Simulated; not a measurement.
Calculated with an electronic-structure code (gas phase, PBE0-D4/def2-TZVP geometries, no zero-point term in ΔE). CBS: MP2 limit from def2 TZ/QZ plus the TZ coupled-cluster correction, frozen cores. This one scheme is used for every species. Double bonds are as drawn, so ΔE can hold a change between cis and trans. DFT in def2-TZVPP. B3LYP here is the variant with VWN-RPA as its local correlation; programs differ in this. HSE06 is defined as in plane-wave codes. Each species was taken in one conformer, which may not be the lowest.

Consider the substitution at a C–C bond: `C/N=C(/C)Cl` + `O[Si]O` → `CO[Si]O` + `C/N=C/Cl`.

```csv
level,ΔE (kcal/mol),difference from CCSD(T)/CBS
LDA (SPW92),24.1,1.5
BLYP-D4,21.0,-1.6
r2SCAN-D4,23.1,0.5
B97M-V,22.5,-0.1
PBE0-D4,22.2,-0.4
r2SCANh-D4,23.0,0.4
r2SCAN0-D4,22.8,0.2
HSE06-D4,22.2,-0.4
BHLYP-D4,20.4,-2.2
ωB97X-V,20.6,-2.0
ωB97M-V,21.5,-1.1
B2PLYP,21.2,-1.4
PBE-QIDH,22.6,0.0
PBE,21.8,-0.8
revPBE,20.8,-1.8
BLYP,19.7,-2.9
r2SCAN,23.0,0.4
PBE0,21.7,-0.9
B3LYP,20.0,-2.6
r2SCANh,22.8,0.2
r2SCAN0,22.6,0.0
HSE06,21.7,-0.9
BHLYP,19.8,-2.8
CAM-B3LYP,20.1,-2.5
RPA@PBE/def2-TZVPP,19.6,-3.0
HF/def2-SVP,17.2,-5.4
MP2/def2-SVP,22.3,-0.3
CCSD/def2-SVP,19.7,-2.9
CCSD(T)/def2-SVP,20.1,-2.5
HF/def2-TZVPP,17.7,-4.9
MP2/def2-TZVPP,23.6,1.0
SCS-MP2/def2-TZVPP,21.5,-1.1
CCSD/def2-TZVPP,20.8,-1.8
CCSD(T)/def2-TZVPP,21.5,-1.1
HF/def2-QZVPP,17.5,-5.1
MP2/def2-QZVPP,24.1,1.5
SCS-MP2/def2-QZVPP,22.0,-0.6
HF/CBS(def2),17.5,-5.1
MP2/CBS(def2),24.6,2.0
CCSD/CBS(def2),21.9,-0.7
CCSD(T)/CBS,22.6,0
```

Largest T1 diagnostic among the species: 0.015.

The D4 term adds +0.9 kcal/mol with B3LYP and +0.5 kcal/mol with PBE0; it sums over pairs of atoms, weighted by their polarisabilities, and B3LYP, whose exchange is more repulsive, gets the larger term. Leaving LDA and LC-ωPBE aside and taking each functional with its dispersion term where it has one, the values spread over 2.7 kcal/mol, from BHLYP-D4 to r2SCAN-D4. LDA lies +2.3 kcal/mol from PBE without D4.

CCSD(T)/CBS has its own doubt, a few kJ/mol and more with outer-core shells, so smaller differences from it don't rank the levels.

Wall-clock times of runs on species here (5 to 11 atoms): BLYP-D4/def2-TZVPP single point (4 runs), 0.55 to 2.4 s each on 2 to 4 threads; BHLYP-D4/def2-TZVPP single point (4 runs), 0.7 to 3.4 s each on 2 to 4 threads; r2SCAN-D4/def2-TZVPP single point (4 runs), 1.2 to 5.5 s each on 2 to 4 threads; B97M-V/def2-TZVPP single point (4 runs), 1.8 to 9.5 s each on 2 to 4 threads; PBE0-D4/def2-TZVP relaxation (4 runs), 5.5 to 41 s each on 2 to 4 threads; CCSD(T)/def2-QZVPP single point, 2.1 min on 2 threads. They ran on AMD EPYC 7B13 or Arm Neoverse V1 (where recorded). Some hosts were shared, so the times are rough. The program was a development build.
